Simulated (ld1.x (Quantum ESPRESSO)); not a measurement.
Pseudopotential generation for mercury: PAW, LDA (PZ), scalar-relativistic.

```
Element                 : mercury
Generator               : ld1.x (Quantum ESPRESSO) 7.5
Type                    : PAW
Functional              : LDA (PZ)
Relativity              : scalar-relativistic
Frozen core             : [Kr] 4d10
Valence charge          : 34
Reference configuration : 4f14 5s2 5p6 5d10 6s2 6p0
Partial waves           : 5s (bound): rcut 1.25, rcutus 1.55 bohr; 6s (bound): rcut 1.25, rcutus 1.55 bohr; 5p (bound): rcut 1.35, rcutus 1.90 bohr; 6p (bound, empty): rcut 1.35, rcutus 1.90 bohr; 5d (bound): rcut 2.00, rcutus 2.10 bohr; 5d channel at -0.2 Ry: rcut 2.00, rcutus 2.10 bohr; 4f (bound): rcut 0.65, rcutus 0.85 bohr; 4f channel at -2.5 Ry: rcut 0.65, rcutus 0.85 bohr
Local potential         : all-electron potential smoothed inside 2.40 bohr (lloc = -2)
Core correction         : Bessel-smoothed model core inside 0.50 bohr
Augmentation charge     : PSQ, inside the norm-conserving radii
```

All-electron outer shells of the reference configuration (LDA (PZ), scalar-relativistic, ld1.x):

```json
{"shell": "4p", "level (eV)": "-576.15", "outermost node (bohr)": "0.22", "outermost maximum (bohr)": "0.39"}
{"shell": "4d", "level (eV)": "-348.69", "outermost node (bohr)": "0.20", "outermost maximum (bohr)": "0.40"}
{"shell": "5s", "level (eV)": "-118.56", "outermost node (bohr)": "0.47", "outermost maximum (bohr)": "0.82"}
{"shell": "4f", "level (eV)": "-96.34", "outermost node (bohr)": "–", "outermost maximum (bohr)": "0.37"}
{"shell": "5p", "level (eV)": "-66.76", "outermost node (bohr)": "0.51", "outermost maximum (bohr)": "0.92"}
{"shell": "5d", "level (eV)": "-10.07", "outermost node (bohr)": "0.55", "outermost maximum (bohr)": "1.17"}
{"shell": "6s", "level (eV)": "-7.13", "outermost node (bohr)": "1.08", "outermost maximum (bohr)": "2.21"}
{"shell": "6p", "level (eV)": "-1.19", "outermost node (bohr)": "1.27", "outermost maximum (bohr)": "3.26"}
```

(1) Estimate the cutoffs (Ry, on a coarse ladder) from which the occupation-weighted sum of valence levels, in a spherical-Bessel basis at the reference potential, stays within 10 and 1 mRy of its value at 400 Ry.

(2) What does a ghost test show?

(3) Is the overlap operator S = 1 + Σ q|β⟩⟨β| positive definite (Bessel basis up to 400 Ry)?

(4) Which valence shell sets the plane-wave cutoff?

## Answers

(1) 300 Ry and over 300 Ry.

(2) No extra level below or beside the all-electron valence levels (s, p, d, f tested).

(3) Yes: its lowest eigenvalue is 0.07 (p channel).

(4) 4f: its level needs 300 Ry to come within 1 mRy, against 40 Ry for 6s.

Test run stopped at test 1 of 9 (negative rho).

The run behind this took 1.2 s on one thread (processor not recorded).
